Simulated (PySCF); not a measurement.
Predicted microwave data (CAM-B3LYP/def2-SVPD in PySCF (dipole) on a GFN2-xTB geometry, gas phase) for one isomer of C6H13N:

| Property | Result |
| --- | --- |
| Rotational constants | A = 3304, B = 2996, C = 1809 MHz |
| Dipole components | \|μa\| = 0.21 D, \|μb\| = 0.67 D, \|μc\| = 0.61 D |
| Inertial defect | -42.26 u·Å² |
| κ | 0.59 |

Question: Which structure is it? (One computed conformer of each.)
A. `[CH3:1][CH2:2][C@@H:3]1[CH2:4][CH2:5][C@@H:6]1[NH2:7]` with C1–C2–C3–C4 -174°, C5–C6–N7–H 66° and -175°, C2–C3–C4–C5 -132°, C3–C4–C5–C6 10°, C4–C5–C6–N7 105°, C2–C3–C6–C5 130°
B. `[CH2:1]=[N:2][CH2:3][C:4]([CH3:5])([CH3:6])[CH3:7]` with C1–N2–C3–C4 -124°
C. `[CH3:1][CH2:2][CH2:3][C@@H:4]1[CH2:5][CH2:6][NH:7]1` with C1–C2–C3–C4 -179°, C2–C3–C4–C5 174°, C3–C4–C5–C6 -129°, C4–C5–C6–N7 13°, C5–C6–N7–C4 -13°, C3–C4–N7–C6 133°
D. `[CH2:1]1[CH2:2][CH2:3][CH2:4][NH:5][CH2:6][CH2:7]1` with C7–C1–C2–C3 90°, C1–C2–C3–C4 -69°, C2–C3–C4–N5 55°, C3–C4–N5–C6 -82° (hexamethyleneimine)
E. `[CH2:1]=[C:2]([CH2:3][CH3:4])[N:5]([CH3:6])[CH3:7]` with C1–C2–C3–C4 113°
F. `[CH3:1][C:2]([CH3:3])=[N:4][CH:5]([CH3:6])[CH3:7]` with C2–N4–C5–C6 -99° (2-isopropyliminopropane)

Answer: D. It is C1CCCNCC1, an asymmetric top, point group C1. The candidates at the same level (rigid rotor, commonest isotopes):

| SMILES | A (MHz) | B (MHz) | C (MHz) | μa (D) | μb (D) | μc (D) | Δ (u·Å²) | point group | rotor |
| --- | --- | --- | --- | --- | --- | --- | --- | --- | --- |
| C=NCC(C)(C)C | 4243 | 1707 | 1682 | 0.28 | 1.24 | 0.44 | -114.81 | C1 | near-prolate asymmetric top |
| CCC[C@@H]1CCN1 | 7508 | 1258 | 1165 | 0.55 | 0.24 | 1.11 | -35.13 | C1 | near-prolate asymmetric top |
| C=C(CC)N(C)C | 3461 | 2157 | 1588 | 0.45 | 1.16 | 0.18 | -62.15 | C1 | asymmetric top |
| CC[C@@H]1CC[C@@H]1N | 4095 | 2057 | 1584 | 0.10 | 0.58 | 0.94 | -50.10 | C1 | asymmetric top |
| CC(C)=NC(C)C | 4298 | 1542 | 1418 | 0.90 | 1.47 | 0.79 | -88.91 | C1 | near-prolate asymmetric top |
| C1CCCNCC1 | 3304 | 2996 | 1809 | 0.21 | 0.67 | 0.61 | -42.26 | C1 | asymmetric top |

`CC[C@@H]1CC[C@@H]1N` has B 31 % too low; `C=NCC(C)(C)C` has B 43 % too low; `CCC[C@@H]1CCN1` has A 127 % too high; `CC(C)=NC(C)C` has B 49 % too low; `C=C(CC)N(C)C` has B 28 % too low. No structure here is proved a minimum.

Cost: 6 timed runs behind this (TDDFT CAM-B3LYP/def2-SVPD; inputs of 20 atoms) took 49 s to 1.9 min of wall time each (median 94 s), on one thread of Arm Neoverse N1 (where recorded). Some hosts were shared with other jobs, which can slow a run.
